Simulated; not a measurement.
Reactions of `C[Si](F)(F)Cl`.

Isolated molecules relaxed with PBE0-D4/def2-TZVP; ΔE leaves out vibrations. CCSD(T)/CBS adds triple-zeta CCSD(T) − MP2 to the extrapolated MP2 energy (def2 sets, frozen cores). This one scheme is used for every species. DFT in def2-TZVPP. For Ge, Se outer-core shells are correlated without core-valence functions, which leaves a few kJ/mol of doubt a bond. Scalar relativity is left out up to krypton. One conformer a species, not always the lowest.

```json
{"reaction": "`C[Si](F)(F)Cl` + `OB(Cl)Cl` → `COB(Cl)Cl` + `F[SiH](F)Cl`", "CCSD(T)/CBS(def2) (kJ/mol)": "110"}
{"reaction": "`C[Si](F)(F)Cl` + `[SH][GeH2][Cl]` → `F[Si](F)(Cl)[S][GeH2][Cl]` + CH₄", "CCSD(T)/CBS(def2) (kJ/mol)": "-49"}
{"reaction": "`C[Si](F)(F)Cl` + `N=C=S` → `CN=C=S` + `F[SiH](F)Cl`", "CCSD(T)/CBS(def2) (kJ/mol)": "?"}
{"reaction": "`C[Si](F)(F)Cl` + `[SiH3]C[SiH2]Cl` → `F[Si](F)(Cl)[SiH2]Cl` + `CC[SiH3]`", "CCSD(T)/CBS(def2) (kJ/mol)": "97"}
{"reaction": "`C[Si](F)(F)Cl` + H₂Se → `C[Si](F)(Cl)[SeH]` + H–F", "CCSD(T)/CBS(def2) (kJ/mol)": "?"}
{"reaction": "`C[Si](F)(F)Cl` + `O[SiH3]` → `F[Si](F)(Cl)O[SiH3]` + CH₄", "CCSD(T)/CBS(def2) (kJ/mol)": "-122"}
```

Task: Fill in the missing values. (An estimate is asked.)

Result: Computed: `C[Si](F)(F)Cl` + `N=C=S` → `CN=C=S` + `F[SiH](F)Cl`: +76.8 kJ/mol; `C[Si](F)(F)Cl` + H₂Se → `C[Si](F)(Cl)[SeH]` + H–F: +87.2 kJ/mol.

Largest T1 diagnostic: 0.019, for `N=C=S`.

Wall-clock times of runs on species here (2 to 11 atoms): PBE0-D4/def2-TZVPP single point (17 runs), 0.15 to 7.5 s each on 2 to 4 threads, plus one NVIDIA H100 GPU for one of the runs; PBE0-D4/def2-TZVP vibrational analysis (16 runs), 1.2 s to 5.4 min each on 2 to 4 threads. They ran on various AMD EPYC, Arm Neoverse and Intel Xeon processors (where recorded). Some hosts and some GPUs were shared, so the times are rough. The program was a development build.
